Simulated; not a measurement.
Geometry optimisation, DFT PBE-D3(BJ), scalar-relativistic, plane waves, PAW.

Input:

```yaml
crystal:
  lattice:
    - [7.67918, 0.0, 0.0]
    - [3.83959, 6.650365, 0.0]
    - [0.0, 0.0, 20.578765]
  atoms:
    - { symbol: H, position: [0.1666667, 0.1666667, 0.0485938] }
    - { symbol: H, position: [0.6666667, 0.1666667, 0.0485938] }
    - { symbol: H, position: [0.1666667, 0.6666667, 0.0485938] }
    - { symbol: H, position: [0.6666667, 0.6666667, 0.0485938] }
    - { symbol: Si, position: [0.1666667, 0.1666667, 0.1214845] }
    - { symbol: Si, position: [0.6666667, 0.1666667, 0.1214845] }
    - { symbol: Si, position: [0.1666667, 0.6666667, 0.1214845] }
    - { symbol: Si, position: [0.6666667, 0.6666667, 0.1214845] }
    - { symbol: Si, position: [-0.1666667, 0.3333333, 0.15957] }
    - { symbol: Si, position: [0.3333333, 0.3333333, 0.15957] }
    - { symbol: Si, position: [-0.1666667, 0.8333333, 0.15957] }
    - { symbol: Si, position: [0.3333333, 0.8333333, 0.15957] }
    - { symbol: Si, position: [-0.1666667, 0.3333333, 0.2738265] }
    - { symbol: Si, position: [0.3333333, 0.3333333, 0.2738265] }
    - { symbol: Si, position: [-0.1666667, 0.8333333, 0.2738265] }
    - { symbol: Si, position: [0.3333333, 0.8333333, 0.2738265] }
    - { symbol: Si, position: [0.0, 0.0, 0.3119121] }
    - { symbol: Si, position: [0.5, 0.0, 0.3119121] }
    - { symbol: Si, position: [0.0, 0.5, 0.3119121] }
    - { symbol: Si, position: [0.5, 0.5, 0.3119121] }
    - { symbol: Cl, position: [0.5, 0.0, 0.4168746] }
    - { symbol: Cl, position: [0.0, 0.5, 0.4168746] }
    - { symbol: Cl, position: [0.5, 0.5, 0.4168746] }
    - { symbol: Al, position: [0.7451886, 0.2453167, 0.4776169], spin: 1.0 }
    - { symbol: Cl, position: [1.0280244, -0.0086425, 0.4927052] }
    - { symbol: Cl, position: [0.7163087, 0.528148, 0.4927052] }
    - { symbol: Cl, position: [0.4912327, 0.2164447, 0.4927052] }
magnetization:
  spin_polarized: true
basis:
  ecutwfc: 420.0
kpoints:
  mp_grid: { grid: [2, 2, 1] }
hamiltonian:
  xc: pbe
  dispersion: d3bj
  pseudopotentials: { kind: paw, paw: { folder: soft_1 } }
scf:
  occupations: { method: gaussian, width: 0.02 }
  lower_state_search: "off"
relax:
  f_tol: 0.03
  max_steps: 60
  adjacent_minimum: "off"
  constraints: [{ sites: [0, 1, 2, 3, 4, 5, 6, 7] }]
```

Command:

```bash
$ dft run input.yaml --threads 4 --pin off --max-ram 10240MiB --backend cpu --events-out ev --progress --plain --runs-dir out
```

Task: Where does it end, and by what steps?

Result: The forces met the threshold. Limits of this set-up: coarse k mesh, thin slab, slab without dipole correction, a typed lattice constant that wasn't relaxed here. After 11 steps the energy has fallen by 5.096 eV; Cl27 moved furthest, 1.18 Å. Parted: Cl21–Cl27 (2.26 → 3.46 Å).

| step | energy less start (eV) | largest force component (eV/Å) | accepted |
| --- | --- | --- | --- |
| 0 | 0.0000 | 5.089 | yes |
| 1 | -2.6345 | 2.741 | yes |
| 2 | -3.9012 | 1.228 | yes |
| 3 | -4.4585 | 0.600 | yes |
| 4 | -4.7659 | 0.434 | yes |
| 5 | -4.9361 | 0.295 | yes |
| 6 | -5.0299 | 0.292 | yes |
| 7 | -5.0790 | 0.135 | yes |
| 8 | -5.0910 | 0.122 | yes |
| 9 | -5.0944 | 0.041 | yes |
| 10 | -5.0951 | 0.069 | yes |
| 11 | -5.0959 | 0.014 | yes |

```xyz
27
Lattice="7.6792 0.0000 0.0000 3.8396 6.6504 0.0000 0.0000 0.0000 20.5788" Properties=species:S:1:pos:R:3
H 1.920 1.108 1.000
H 5.759 1.108 1.000
H 3.840 4.434 1.000
H 7.679 4.434 1.000
Si 1.920 1.108 2.500
Si 5.759 1.108 2.500
Si 3.840 4.434 2.500
Si 7.679 4.434 2.500
Si -0.003 2.220 3.275
Si 3.843 2.217 3.251
Si 1.918 5.542 3.254
Si 5.761 5.538 3.240
Si 0.040 2.173 5.638
Si 3.836 2.186 5.599
Si 1.936 5.538 5.598
Si 5.756 5.534 5.578
Si 0.010 -0.036 6.369
Si 3.840 -0.031 6.356
Si 1.943 3.330 6.374
Si 5.775 3.303 6.297
Cl 3.777 0.005 8.421
Cl 1.975 3.392 8.439
Cl 5.640 3.595 8.443
Al 6.403 2.197 10.353
Cl 7.370 0.542 9.430
Cl 7.635 3.620 11.282
Cl 4.539 1.841 11.251
```

Whether the end is a true minimum wasn't checked by a vibrational analysis.

Run time: 100 s on 4 threads of Arm Neoverse V2, with other jobs on the host, peak memory 2.2 GiB.
